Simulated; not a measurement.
Gas-phase electronic energies from the program, PBE0-D4/def2-TZVP geometries. CBS: MP2 limit from def2 TZ/QZ plus the TZ coupled-cluster correction, frozen cores. Elements past krypton have def2 core potentials. For Se, Sn outer-core shells are correlated without core-valence functions, which leaves a few kJ/mol of doubt a bond. Scalar relativity is left out up to krypton. One conformer a species, not always the lowest.

`[CH3][AlH][SnH2][SiH3]` + `OC=[Se]` → `[CH3][AlH][SnH2][OH]` + `[SiH3]C=[Se]`  (redistribution)

```csv
species,MP2/CBS(def2) energy (Eh)
`[CH3][AlH][SnH2][SiH3]`,-788.49921
`OC=[Se]`,-2515.06179
`[CH3][AlH][SnH2][OH]`,-573.42853
`[SiH3]C=[Se]`,-2730.13989
```

(1) Work out ΔE.

Largest T1 diagnostic among the species: 0.017.

## Answers

(1) ΔE = (-573.42853) + (-2730.13989) − (-788.49921) − (-2515.06179) = -0.00742 Eh = -4.7 kcal/mol. CCSD(T)/CBS gives -4.0 kcal/mol.

Wall-clock times of runs on species here: PBE0-D4/def2-TZVP vibrational analysis (2 runs), 39 s to 2.1 min each. They ran on 2 threads of Arm Neoverse V2 or Intel Xeon at 2.7 GHz. Shared hosts; development build.
